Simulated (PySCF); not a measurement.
Computed vibrations of [CmO2]−

[CmO2]− (octet). PySCF 2.14.0, UKS PBE0, Cm Stuttgart RSC 1997 with ECP60, O def2-SVP; non-relativistic Hamiltonian with scalar-relativistic core potentials where named; density fitting; no spin-orbit coupling. Central differences of gradients.

```xyz
3

Cm    0.0000    0.0000    0.0000
O     0.0000    0.0000    1.8667
O     0.0000    0.0000   -1.8667
```

Run from Python with OMP_NUM_THREADS=4. Where DIIS fails, smearing, a level shift and second-order steps follow.
It took 16 s on 4 threads of AMD EPYC 7R43 64-Core Processor (Zen 3), on a shared host.

(1) What are the harmonic wavenumbers and infrared intensities?

(2) Is this a minimum?

Open shells may have lower solutions than the one found.

## Answers

(1) Modes are labelled in D∞h; negative numbers are unstable modes, those under 60 cm⁻¹ near the noise; a finer grid moves soft modes by up to 10 cm⁻¹.
```csv
cm⁻¹,km/mol,symmetry
108,2.5,πu
108,2.5,πu
649,0.0,σg+
724,362.8,σu+
```

(2) Yes. Ideal gas at 298.15 K and 1 bar: S = 289.4 J/(mol K), Cp = 52.5 J/(mol K), H − H(0 K) = 13.1 kJ/mol (rigid rotor, harmonic modes, spin degeneracy alone).
